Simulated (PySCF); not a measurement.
Job file and geometry (Å, from GFN2-xTB) of an NMR shielding run on SMILES C#C[C@H](C)[SiH2]NCC, C₆H₁₃NSi, PySCF, GIAO PBE0/pcSseg-1 NMR shielding, non-relativistic, gas phase; density fitting, a coarse starting grid and PySCF grid level 2 are the driver's defaults:

```
$ OMP_NUM_THREADS=1 python probes_run.py task.json out

{"job": {"kind": "nmr", "xc": "PBE0", "basis": "pcSseg-1"}, "charge": 0, "multiplicity": 1}
C     -1.640477     1.331907     2.252801
C     -1.724170     1.015255     1.100410
C     -1.807221     0.606204    -0.281046
C     -3.073935    -0.211518    -0.520419
Si    -0.244971    -0.382542    -0.769170
N      1.063735     0.651147    -0.375094
C      2.441817     0.299653    -0.615472
C      3.041868    -0.575270     0.482046
H     -1.580416     1.621777     3.259261
H     -1.857943     1.513758    -0.892223
H     -3.964210     0.365563    -0.271167
H     -3.069690    -1.110703     0.091812
H     -3.135480    -0.509659    -1.564700
H     -0.205026    -0.589185    -2.221397
H     -0.289068    -1.698336    -0.104983
H      0.963871     1.229077     0.447782
H      3.031381     1.218464    -0.711223
H      2.481201    -0.232022    -1.567647
H      2.484205    -1.504799     0.559076
H      4.081152    -0.803342     0.259870
H      2.994456    -0.063783     1.441009
```

**Question.** Write the output of this run.

**Answer.** 
```
coarse grid: 17264 points
cycle   1  E = -580.0116397103  dE =  7.803e-01  |g| = 5.391e-01  |ddm| = 4.095e+00
cycle   2  E = -579.9970902016  dE =  1.455e-02  |g| = 6.048e-01  |ddm| = 1.281e+00
cycle   3  E = -580.0828839323  dE = -8.579e-02  |g| = 8.971e-02  |ddm| = 7.606e-01
cycle   4  E = -580.0844206487  dE = -1.537e-03  |g| = 3.021e-02  |ddm| = 1.237e-01
cycle   5  E = -580.0846205875  dE = -1.999e-04  |g| = 7.191e-03  |ddm| = 3.365e-02
cycle   6  E = -580.0846287660  dE = -8.178e-06  |g| = 4.285e-03  |ddm| = 8.962e-03
cycle   7  E = -580.0846330944  dE = -4.328e-06  |g| = 9.921e-04  |ddm| = 3.647e-03
final grid: 160008 points
cycle   8  E = -580.1314237105  dE = -3.898e-05  |g| = 9.223e-03  |ddm| = 3.989e-02
cycle   9  E = -580.1314076319  dE =  1.608e-05  |g| = 1.225e-02  |ddm| = 1.982e-02
cycle  10  E = -580.1314434457  dE = -3.581e-05  |g| = 2.869e-03  |ddm| = 1.154e-02
cycle  11  E = -580.1314454438  dE = -1.998e-06  |g| = 3.468e-04  |ddm| = 2.091e-03
cycle  12  E = -580.1314454678  dE = -2.402e-08  |g| = 1.476e-04  |ddm| = 4.692e-04
cycle  13  E = -580.1314454724  dE = -4.591e-09  |g| = 3.339e-05  |ddm| = 1.601e-04
cycle  14  E = -580.1314454726  dE = -2.271e-10  |g| = 8.420e-06  |ddm| = 4.528e-05
converged SCF energy = -580.1314454726

GIAO shielding tensors (ppm)
atom      isotropic    diamagn.    paramagn.     s11        s22        s33       span
  0 C      112.261     259.191    -146.930     42.436     45.298    249.049    206.613
  1 C       94.032     266.322    -172.290    -11.488     -1.627    295.210    306.698
  2 C      175.537     248.327     -72.790    165.918    176.952    183.740     17.822
  3 C      170.126     244.929     -74.802    156.714    164.613    189.052     32.338
  4 Si     380.356     882.606    -502.249    345.108    358.644    437.316     92.208
  5 N      231.280     327.788     -96.508    206.209    217.502    270.129     63.920
  6 C      144.623     241.468     -96.846    120.193    144.710    168.965     48.773
  7 C      164.851     248.040     -83.189    146.212    163.597    184.745     38.533
  8 H       30.213      35.327      -5.114     24.644     25.428     40.566     15.922
  9 H       29.589      30.097      -0.508     25.615     27.828     35.324      9.709
 10 H       30.044      26.867       3.177     25.507     27.715     36.910     11.402
 11 H       30.509      28.951       1.558     26.519     29.003     36.004      9.485
 12 H       30.730      28.326       2.404     25.669     28.509     38.012     12.343
 13 H       27.165      31.460      -4.295     23.724     25.818     31.953      8.228
 14 H       26.876      31.862      -4.986     23.062     26.292     31.274      8.212
 15 H       31.148      37.821      -6.673     21.507     31.864     40.072     18.566
 16 H       28.528      28.601      -0.072     22.272     28.056     35.257     12.985
 17 H       28.954      29.921      -0.967     23.949     28.916     33.996     10.047
 18 H       30.365      30.878      -0.513     26.437     29.923     34.734      8.296
 19 H       30.669      27.298       3.371     26.414     27.466     38.126     11.712
 20 H       30.738      30.462       0.276     27.248     29.406     35.559      8.310
```

**Question.** Turn these shieldings into chemical shifts. References, each an isolated molecule treated in the same way: TMS for ¹³C (186.93 ppm) and ²⁹Si (349.16 ppm) and ¹H (31.72 ppm); NH3 for ¹⁵N (267.73 ppm).

**Answer.** Averaging equivalent atoms: C 1: 92.9; C 0: 74.7; C 6: 42.3; C 7: 22.1; C 3: 16.8; C 2: 11.4; Si 4: -31.2; N 5: 36.4; H 14: 4.84; H 13: 4.55; H 16: 3.19; H 17: 2.76; H 9: 2.13; H 8: 1.50; H 10/11/12: 1.29; H 18/19/20: 1.13; H 15: 0.57 ppm. Experimental scales use liquid or dissolved standards, which lie at an offset from isolated NH3 (liquid NH3: subtract about 20 ppm).

Size and cost of the density-fitted run: 208 basis functions, 84 s wall time on 1 thread of an Arm Neoverse N1, shared host; peak memory 1 GiB.
